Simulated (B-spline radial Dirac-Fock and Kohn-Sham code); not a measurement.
**Compton profile of Am**

System: atomic americium, [Rn] 5f6 6d1 7s2 (not the ground configuration).

The run's input, task.json:

```json
{"items": [{
  "Z": 95,
  "q": 0,
  "cfg": [[1, 0, 2], [2, 0, 2], [2, 1, 6], [3, 0, 2], [3, 1, 6], [3, 2, 10], [4, 0, 2], [4, 1, 6], [4, 2, 10], [4, 3, 14], [5, 0, 2], [5, 1, 6], [5, 2, 10], [5, 3, 6], [6, 0, 2], [6, 1, 6], [6, 2, 1], [7, 0, 2]],
  "A": 243,
  "rrms": 5.9048,
  "do": ["scatter"],
  "s": [0.0, 0.04, 0.05, 0.06, 0.08, 0.1, 0.13, 0.16, 0.2, 0.25, 0.32, 0.41, 0.51, 0.65, 0.82, 1.04, 1.31, 1.66, 2.1, 2.65, 3.35, 4.24, 5.36],
  "pz": [0, 0.1, 0.2, 0.3, 0.4, 0.5, 0.6, 0.8, 1.0, 1.2, 1.4, 1.6, 1.8, 2.0, 2.5, 3.0, 4.0, 5.0, 7.0, 10.0, 15.0, 20.0, 30.0, 40.0, 60.0, 100.0],
  "hv_scatter": [2000, 5000, 8047.8, 10000, 20000, 30000, 500000, 1000000]
}]}
```

Launch: `python xray_run.py task.json out`

Level of theory: the impulse approximation on configuration-average Dirac-Fock orbitals; a radial atomic solver. pz is in atomic units of momentum; subshell profiles are per electron, for a selection of subshells; open shells are spread over both j values by their weights.

| pz | J total | J 3s1/2 | J 4f5/2 | J 7s1/2 |
| --- | --- | --- | --- | --- |
| 0.2 | 12.40 | 0.0556 | 0.0444 | 1.05 |
| 0.3 | 11.29 | 0.0556 | 0.0444 | 0.552 |
| 0.4 | 10.50 | 0.0555 | 0.0444 | 0.244 |
| 0.5 | 9.982 | 0.0554 | 0.0444 | 0.110 |
| 0.6 | 9.592 | 0.0554 | 0.0444 | 0.0704 |
| 0.8 | 8.841 | 0.0551 | 0.0444 | 0.0642 |
| 1 | 8.048 | 0.0548 | 0.0444 | 0.0520 |
| 1.2 | 7.318 | 0.0545 | 0.0444 | 0.0325 |
| 1.4 | 6.719 | 0.0540 | 0.0444 | 0.0174 |
| 1.6 | 6.251 | 0.0535 | 0.0444 | 0.00892 |
| 1.8 | 5.881 | 0.0530 | 0.0444 | 0.00530 |
| 2 | 5.568 | 0.0524 | 0.0444 | 0.00419 |
| 2.5 | 4.870 | 0.0506 | 0.0444 | 0.00394 |
| 3 | 4.192 | 0.0486 | 0.0443 | 0.00295 |
| 4 | 3.085 | 0.0437 | 0.0439 | 0.000849 |
| 5 | 2.453 | 0.0382 | 0.0427 | 0.000439 |
| 7 | 1.817 | 0.0269 | 0.0371 | 0.000297 |
| 10 | 1.139 | 0.0135 | 0.0239 | 5.75e-05 |
| 15 | 0.5659 | 0.00491 | 0.00799 | 3.41e-05 |
| 20 | 0.3252 | 0.00426 | 0.00230 | 7.37e-06 |
| 30 | 0.1321 | 0.00258 | 0.000204 | 4.30e-06 |
| 40 | 0.06403 | 0.000747 | 2.38e-05 | 1.45e-06 |
| 60 | 0.02119 | 0.000134 | < 1e-6 | < 1e-6 |
| 100 | 0.005119 | 9.06e-05 | < 1e-6 | < 1e-6 |

Question: What is the peak value J(0), and which subshell contributes most to it?

Answer: J(0) = 14.01. The 7s1/2 subshell gives the largest part, 26 %.

Mean momentum ⟨p⟩ by subshell (a.u.): 1s1/2 119, 2s1/2 42.1, 2p1/2 54.4, 2p3/2 42.9, 3s1/2 20.7, 3p1/2 24.7, 3p3/2 21.2, 3d3/2 25.5, 3d5/2 24.5, 4s1/2 11.1, 4p1/2 12.5, 4p3/2 11.1, 4d3/2 12.5, 4d5/2 12.1, 4f5/2 13.3, 4f7/2 13.1, 5s1/2 5.62, 5p1/2 6.05, 5p3/2 5.38, 5d3/2 5.48, 5d5/2 5.28, 5f5/2 4.14, 5f7/2 4.03, 6s1/2 2.38, 6p1/2 2.41, 6p3/2 2.01, 6d3/2 1.31, 6d5/2 1.24, 7s1/2 0.600.

Values without a named source are computed, but for edge energies of neutral atoms, which are taken from tables.
